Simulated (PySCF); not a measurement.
## Identify the compound

The spectra below were simulated for a compound C₆H₁₀O₃Si.

1H NMR (600 MHz, computed): δ 7.54 (m, 1H), 7.10 (m, 1H), 6.50 (m, 1H), 4.89 (s, 1H), 3.76 (s, 6H).

13C{1H} NMR (computed): δ 162.6 (C), 155.7 (CH), 132.1 (CH), 117.9 (CH), 51.5 (CH3).

Non-relativistic Hamiltonian, no solvent model, averaged over atoms made equivalent by symmetry, fast rotation or ring inversion, one conformer. Shieldings: GIAO CAM-B3LYP/pcSseg-1; PBE0-D3(BJ)/def2-SVP structure; PySCF 2.14.0 with density-fitted response routines.

δ = σ(ref) − σ, references computed at the same level: 1H (31.33 ppm), 13C (182.45 ppm) vs TMS.

Propose a structure and justify it.

## Answers


Rings plus π bonds: 3 (1 ring in the answer). 5 carbon signals for 6 carbons: some carbons are equivalent by symmetry or fast rotation. Carbon types of the structure: 1 × C, 3 × CH, 2 × CH3, leaving 1 H on heteroatoms. δC 162.6: substituted aromatic carbon next to the ring oxygen. δC 155.7: aromatic CH next to the ring oxygen. δC 132.1, 117.9: aromatic CH. δC 51.5: methyl carbon bonded to O; the inductive effect lowers its shielding. δH 7.54: hydrogen on an aromatic CH next to the ring oxygen; the ring current deshields protons in the ring plane. δH 7.10, 6.50: hydrogen on an aromatic CH; the ring current deshields protons in the ring plane. δH 3.76: hydrogen on a methyl carbon bonded to O; its carbon carries O, which withdraws density.

Structure: SMILES CO[SiH](OC)c1ccco1.

The shifts were computed for this structure.

Shifts are as computed, not scaled to solution data. Of 1309 compounds with measured shifts, 239 miss one by over three times the rms of a fit or turn the order of signals round; such compounds aren't used in these exercises. No couplings were computed; multiplicities are counted from neighbouring protons, with m where these are inequivalent, close in shift, in a saturated or five-membered ring or joined by F or P, and br s for small geminal =CH2 splittings.

Time and hardware: the CAM-B3LYP/pcSseg-1 NMR shielding run behind this (20 atoms in its input) took 1.9 min of wall time on one thread of Arm Neoverse N1, with a peak memory of 1.3 GiB. The host was shared with other jobs.
